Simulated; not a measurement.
Correlation energies of `O[SiH](Cl)/C=C\[Si](O)(O)Cl` by basis set

| atom | x (Å) | y (Å) | z (Å) |
| --- | --- | --- | --- |
| O1 | -0.5843 | 0.7626 | -1.7628 |
| Si2 | 0.2856 | 1.8522 | -0.8935 |
| Cl3 | -0.7672 | 3.6003 | -0.6712 |
| C4 | 0.6881 | 1.2439 | 0.8109 |
| C5 | 0.4856 | 0.0147 | 1.2968 |
| Si6 | -0.2245 | -1.4711 | 0.4426 |
| O7 | 0.3842 | -1.8336 | -1.0190 |
| O8 | 0.0484 | -2.7105 | 1.4532 |
| Cl9 | -2.2763 | -1.1844 | 0.2331 |
| H10 | -1.4714 | 0.5528 | -1.4474 |
| H11 | 1.4881 | 2.1398 | -1.6993 |
| H12 | 1.1317 | 1.9874 | 1.4755 |
| H13 | 0.7733 | -0.1769 | 2.3320 |
| H14 | 0.2011 | -1.1805 | -1.7052 |
| H15 | -0.1625 | -3.5967 | 1.1543 |

Charge 0, multiplicity 1. Geometry: relaxed with PBE0-D4/def2-TZVP. It is one conformer, not always the lowest. Frozen core, restricted reference, the Gaussian-basis code of the program. CBS rows extrapolate triple and quadruple zeta; past MP2 they add the triple-zeta difference.

```tsv
basis	HF (Eh)	MP2 corr.
def2-SVP	-1800.23064	-1.26380
def2-TZVPP	-1801.14581	-1.64394
def2-QZVPP	-1801.20384	-1.78285
```

Q: Estimate the CCSD correlation energy and the (T) correction in each basis where they were run (hartree).

A: 
```csv
basis,CCSD corr.,(T)
def2-SVP,-1.33020,-0.03538
def2-TZVPP,-1.70354,-0.07134
CBS(def2),-1.94535,as TZ
```

Wall times of runs on this molecule (15 atoms): PBE0-D4/def2-TZVPP single point, 9.5 s; PBE0-D4/def2-SVP single point, 13 s; PBE0-D4/def2-QZVPP single point, 23 s; MP2/def2-QZVPP single point, 32 s; PBE0-D4/def2-TZVP relaxation, 53 s; PBE0-D4/def2-TZVP vibrational analysis, 3.6 min. They ran on one NVIDIA H100 GPU, with 3 threads (processor not recorded). Some GPUs were shared with other jobs. The program was a development build.
